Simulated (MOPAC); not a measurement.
MOPAC input (PM3):

```
PM3 FORCE THERMO(298,298) PRECISE LET UHF MS=0.5 GEO-OK AUX(PRECISION=9) THREADS=1
ClSe

Se    0.00000000 1    0.00000000 1   -0.70536968 1
Cl    0.00000000 1   -0.00000000 1    1.42102593 1
```

Output:

```
 *******************************************************************************
 **                                                                           **
 **                              MOPAC v23.2.5                                **
 **                                                                           **
 *******************************************************************************
 ** MOPAC's Digital Object Identifier: https://doi.org/10.5281/zenodo.6511958 **
 **                                                                           **
 ** Please cite the open-source release paper for use of this MOPAC version:  **
 ** J. E. Moussa and J. J. P. Stewart (2026)                                  **
 ** MOPAC: An open-source semiempirical molecular orbital program             **
 ** J. Open Source Softw., 11(119), 8025, https://doi.org/10.21105/joss.08025 **
 *******************************************************************************

                              PM3 CALCULATION RESULTS

 *******************************************************************************
 *  PM3        - The PM3 Hamiltonian to be used
 *  GEO-OK     - OVERRIDE INTERATOMIC DISTANCE AND OTHER SAFETY CHECKS
 *  UHF        - UNRESTRICTED HARTREE-FOCK CALCULATION
 *  MS=        - IN MECI, MAGNETIC COMPONENT OF SPIN =  0.5
 *  LET        - OVERRIDE SOME SAFETY CHECKS
 *  PRECISE    - TIGHTER CRITERIA TO BE USED
 *  FORCE      - FORCE CALCULATION SPECIFIED
 *  AUX        - OUTPUT AUXILIARY INFORMATION
 *  THERMO     - THERMODYNAMIC QUANTITIES TO BE CALCULATED
 *******************************************************************************
PM3 FORCE THERMO(298,298) PRECISE LET UHF MS=0.5 GEO-OK AUX(PRECISION=9) THREADS=1
 ClSe

   ATOM   CHEMICAL          X               Y               Z
  NUMBER   SYMBOL      (ANGSTROMS)     (ANGSTROMS)     (ANGSTROMS)

     1      Se          0.00000000  *   0.00000000  *  -0.70536968  *
     2      Cl          0.00000000  *  -0.00000000  *   1.42102593  *

          CARTESIAN COORDINATES

    NO.       ATOM           X           Y           Z

     1        Se          0.0000      0.0000     -0.7054
     2        Cl          0.0000     -0.0000      1.4210

 Cl: (PM3): J. J. P. STEWART, J. COMP. CHEM. 10, 209 (1989).
 Se: (PM3): J. J. P. STEWART, J. COMP. CHEM. 12, 320-341 (1991).

           Empirical Formula: Se Cl  =     2 atoms

      MOLECULAR POINT GROUP   :   C*v

          UHF CALCULATION, NO. OF ALPHA ELECTRONS =    7
                           NO. OF BETA  ELECTRONS =    6

          HEAT OF FORMATION =       8.279938 KCALS/MOLE

          CARTESIAN COORDINATE DERIVATIVES

   NUMBER  ATOM         X            Y            Z

     1      Se     -0.000308     0.000000     0.000000
     2      Cl      0.000308     0.000000     0.000000

 DIPOLE           X         Y         Z       TOTAL
 POINT-CHG.    -0.185     0.000     0.000     0.185
 HYBRID         0.119    -0.000    -0.000     0.119
 SUM           -0.066    -0.000     0.000     0.066

          GRADIENT NORM =   0.00043

          MOLECULAR WEIGHT =  114.41

          ROTATIONAL CONSTANTS IN CM(-1)

          A =    0.00000000   B =    0.15237847   C =    0.15237847

           PRINCIPAL MOMENTS OF INERTIA IN UNITS OF 10**(-40)*GRAM-CM**2

          A =        0.0000   B =      183.7054   C =      183.7054

          ORIENTATION OF MOLECULE IN FORCE CALCULATION

    NO.       ATOM         X         Y         Z

     1         Se      -0.6589    0.0000    0.0000
     2         Cl       1.4675    0.0000   -0.0000

    FIRST DERIVATIVES WILL BE USED IN THE CALCULATION OF SECOND DERIVATIVES

    FOR POINT-GROUP C*v  THERE ARE  84 UNIQUE SYMMETRY FUNCTIONS.

(To convert to Hartree/Bohr^2, multiply by (10^(-21) x N x a0^2)/(4.184 x 627.51) =  0.0642)

           FORCE MATRIX IN MILLIDYNES/ANGSTROM

                 Se  1      Cl  2
 ------------------------------
    Se    1   2.729207
    Cl    2   2.729220   2.729233

          HEAT OF FORMATION =       8.279938 KCALS/MOLE

          ZERO POINT ENERGY       0.622 KCAL/MOL

           NORMAL COORDINATE ANALYSIS (Total motion = 1 Angstrom)

   Root No.       1

                 1 Sig

                 435.1

           1   -0.3099
           2   -0.0000
           3    0.0000
           4    0.6901
           5    0.0000
           6   -0.0000

           MASS-WEIGHTED COORDINATE ANALYSIS (NORMAL COORDINATES)

   Root No.       1

                 1 Sig

                 435.1

           1   -0.5567
           2   -0.0000
           3    0.0000
           4    0.8307
           5    0.0000
           6   -0.0000

          DESCRIPTION OF VIBRATIONS

 VIBRATION          1    1Sig        ATOM PAIR     ENERGY CONTRIBUTION    RADIAL
 FREQUENCY           435.11         Se1 -- Cl2        +100.0% (100.0%)    100.0%
 TRANSITION DIPOLE   0.5946
 TRAVEL (Ang.)       0.0796
 REDUCED MASS       24.4672
 EFFECTIVE MASS     47.0964
 FORCE CONSTANT      2.7292

      SYMMETRY NUMBER FOR POINT-GROUP C*v =  1

          SYSTEM IS A GROUND STATE

 ClSe

          MOLECULE IS LINEAR

          THERE ARE  1 GENUINE VIBRATIONS IN THIS SYSTEM
          THIS THERMODYNAMICS CALCULATION IS LIMITED TO
          MOLECULES WHICH HAVE NO INTERNAL ROTATIONS

                    CALCULATED THERMODYNAMIC PROPERTIES
                                          *
   TEMP. (K)   PARTITION FUNCTION   H.O.F.    ENTHALPY  HEAT CAPACITY ENTROPY
                                   KCAL/MOL   CAL/MOLE    CAL/K/MOL  CAL/K/MOL

 298.00  VIB.     0.1139D+01                   173.4477     1.3932     0.8414
         ROT.     0.1359D+04                   592.1869     1.9872    16.3243
         INT.     0.1549D+04                   765.6345     3.3804    17.1657
         TRA.     0.1183D+28                  1480.4672     4.9680    40.1171
         TOT.                        8.280    2246.1017     8.3484    57.2828

   *: NOTE: HEATS OF FORMATION ARE RELATIVE TO THE
            ELEMENTS IN THEIR STANDARD STATE AT 298K
              (=  Standard Enthalpy of Formation).

            Hvib:  Zero-point energy is not included.
                   frequencies of less than zero cm-1 are not included.
            Hrot = (3/2)RT
            Htra = (3/2)RT + pV = (5/2)RT

            Heat capacity is Cp, not Cv

          For more information, see: HTTP://OpenMOPAC.net/Manual/thermochemistry.html

           FORCE CONSTANT IN CARTESIAN COORDINATES (Millidynes/A)

    ATOM   CHEMICAL       X               Y               Z
   NUMBER   SYMBOL  FORCE CONSTANT  FORCE CONSTANT  FORCE CONSTANT

      1      Se        2.729220        0.000187        0.000187
      2      Cl        2.729220        0.000187        0.000187

 **********************
 *                    *
 * JOB ENDED NORMALLY *
 *                    *
 **********************

 == MOPAC DONE ==
```
